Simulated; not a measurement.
All-electron atom: the plutonium ion Pu50+ in [Kr] 4d8.

All-electron calculation, scalar-relativistic Kohn-Sham, exchange-only LDA, spin-polarised, spherical densities, point nucleus; open shells are filled with parallel spins first (spin-orbit coupling, left out, can overturn this in heavy ions). Program: a radial shooting solver on a logarithmic mesh with Libxc functionals.

Energy parts (Ry):
| part | energy |
|---|---|
| total | -55615.2586 |
| kinetic | 66758.9413 |
| electron-nucleus | -133283.0548 |
| Hartree | 11643.8096 |
| exchange | -734.9547 |

Orbitals (lengths in bohr, moments of r in powers of bohr; r(max) is where P^2 peaks):
[
 {"orbital": "1s up", "occ.": "1", "eigenvalue (Ry)": "-9171.750", "r(max)": "0.007802", "<r^4>": "1.740e-07"},
 {"orbital": "1s down", "occ.": "1", "eigenvalue (Ry)": "-9171.740", "r(max)": "0.007802", "<r^4>": "1.740e-07"},
 {"orbital": "2s up", "occ.": "1", "eigenvalue (Ry)": "-1876.356", "r(max)": "0.04669", "<r^4>": "0.00002357"},
 {"orbital": "2s down", "occ.": "1", "eigenvalue (Ry)": "-1876.141", "r(max)": "0.04669", "<r^4>": "0.00002357"},
 {"orbital": "2p up", "occ.": "3", "eigenvalue (Ry)": "-1577.966", "r(max)": "0.04017", "<r^4>": "0.00002198"},
 {"orbital": "2p down", "occ.": "3", "eigenvalue (Ry)": "-1577.775", "r(max)": "0.04017", "<r^4>": "0.00002197"},
 {"orbital": "3s up", "occ.": "1", "eigenvalue (Ry)": "-608.8296", "r(max)": "0.1319", "<r^4>": "0.0008018"},
 {"orbital": "3s down", "occ.": "1", "eigenvalue (Ry)": "-608.6828", "r(max)": "0.1319", "<r^4>": "0.0008011"},
 {"orbital": "3p up", "occ.": "3", "eigenvalue (Ry)": "-526.0301", "r(max)": "0.1351", "<r^4>": "0.0009578"},
 {"orbital": "3p down", "occ.": "3", "eigenvalue (Ry)": "-525.8725", "r(max)": "0.1351", "<r^4>": "0.0009566"},
 {"orbital": "3d up", "occ.": "5", "eigenvalue (Ry)": "-458.1864", "r(max)": "0.1104", "<r^4>": "0.0007263"},
 {"orbital": "3d down", "occ.": "5", "eigenvalue (Ry)": "-457.9859", "r(max)": "0.1104", "<r^4>": "0.0007256"},
 {"orbital": "4s up", "occ.": "1", "eigenvalue (Ry)": "-270.7612", "r(max)": "0.2833", "<r^4>": "0.01241"},
 {"orbital": "4s down", "occ.": "1", "eigenvalue (Ry)": "-270.2925", "r(max)": "0.2832", "<r^4>": "0.01242"},
 {"orbital": "4p up", "occ.": "3", "eigenvalue (Ry)": "-241.0614", "r(max)": "0.2995", "<r^4>": "0.01578"},
 {"orbital": "4p down", "occ.": "3", "eigenvalue (Ry)": "-240.6021", "r(max)": "0.2995", "<r^4>": "0.01580"},
 {"orbital": "4d up", "occ.": "5", "eigenvalue (Ry)": "-214.3110", "r(max)": "0.2953", "<r^4>": "0.01656"},
 {"orbital": "4d down", "occ.": "3", "eigenvalue (Ry)": "-213.8483", "r(max)": "0.2953", "<r^4>": "0.01659"}
]

The highest occupied level is 4d down at -2909.6 eV. For comparison, the ionisation energy in NIST's Atomic Spectra Database is 2918 eV (theoretical). In exact Kohn-Sham theory the highest level is minus the ionisation energy; the functional's error, spin-orbit coupling or QED terms that a run lacks, the filling of open shells and the uncertainty of a tabulated value can all part the two.

Cost: the calculation behind this took 0.23 s (wall time) on one thread (processor not recorded).
